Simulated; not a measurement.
Species: neutral livermorium. Configuration: [Rn] 5f14 6d10 7s2 7p4 (a chosen configuration; the ground configuration is not known).

Method: Dirac Kohn-Sham, PBE, spin-unpolarised, spherical densities, finite nucleus; open shells fill j = l - 1/2 first; Fermi nuclear charge, rms radius 6.12 fm (estimated from 0.836 A^(1/3) + 0.57 fm); computed with a radial shooting solver on a logarithmic mesh with Libxc functionals.

Energy parts (hartree):
part                        energy
total                  -52239.4083
kinetic                 77911.8276
electron-nucleus      -147743.4250
Hartree                 18349.1800
exchange-correlation     -756.9910

Orbitals (lengths in bohr, moments of r in powers of bohr):
orbital  occ.  eigenvalue (hartree)      <r^4>       <r>   <1/r>
1s1/2       2             -7753.343  4.950e-08  0.009155   204.4
2s1/2       2             -1604.049  5.759e-06   0.03748   55.60
2p1/2       2             -1569.976  2.895e-06   0.02864   57.02
2p3/2       4             -1080.532  9.979e-06   0.04281   30.00
3s1/2       2             -433.6186  0.0002101    0.1000   19.22
3p1/2       2             -415.5092  0.0001661   0.09192   19.46
3p3/2       4             -296.4207  0.0004037    0.1172   12.29
3d3/2       4             -266.6751  0.0002407   0.09964   12.19
3d5/2       6             -247.3276  0.0002987    0.1063   11.21
4s1/2       2             -126.2972   0.003929    0.2148   8.117
4p1/2       2             -117.0889   0.003721    0.2096   8.097
4p3/2       4             -82.75301   0.007926    0.2552   5.671
4d3/2       4             -68.16073   0.007400    0.2462   5.504
4d5/2       6             -62.85075   0.008811    0.2579   5.154
4f5/2       6             -43.75800   0.006996    0.2368   4.946
4f7/2       8             -42.17741   0.007584    0.2423   4.816
5s1/2       2             -34.10709    0.05542    0.4225   3.751
5p1/2       2             -29.86102    0.05925    0.4271   3.667
5p3/2       4             -19.77587     0.1238    0.5146   2.730
5d3/2       4             -13.52190     0.1580    0.5396   2.532
5d5/2       6             -12.13343     0.1890    0.5646   2.387
6s1/2       2              -6.87547     0.8755    0.8447   1.701
6p1/2       2              -5.25273      1.109    0.8906   1.598
5f5/2       6              -4.66757     0.3489    0.6346   2.045
5f7/2       8              -4.35423     0.3835    0.6494   1.991
6p3/2       4              -2.95019      2.700     1.109   1.196
6d3/2       4              -1.02756      7.081     1.364  0.9574
6d5/2       6              -0.82405      9.504     1.459  0.8889
7s1/2       2              -0.73817      29.09     1.982  0.6607
7p1/2       2              -0.35742      66.29     2.369  0.5476
7p3/2       2              -0.13166      337.5     3.458  0.3651

The highest occupied level is 7p3/2 at -3.583 eV. Summed over all electrons, <r^2> = 95.90 bohr^2, which gives a Langevin (diamagnetic) susceptibility term of -76 x 10^-6 cm^3/mol.

Run time: the calculation behind this took 0.24 s of wall time on one thread (processor not recorded).
